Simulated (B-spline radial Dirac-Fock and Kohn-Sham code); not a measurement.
Method: ΔSCF Dirac-Fock with Breit, self-energy and vacuum polarisation, finite nucleus, configuration average. Computed with a radial atomic solver. Free neutral atoms.

Q: Order these X-ray lines by photon energy, lowest first.
A. Cm Mα1
B. Rh Lη
C. La Lη
D. Ce Lγ5
E. Sm Lℓ
F. Bk Mα1

A: B (2517.1 eV), A (3537.7 eV), F (3631.7 eV), C (4523.1 eV), E (4987.6 eV), D (5865.0 eV).
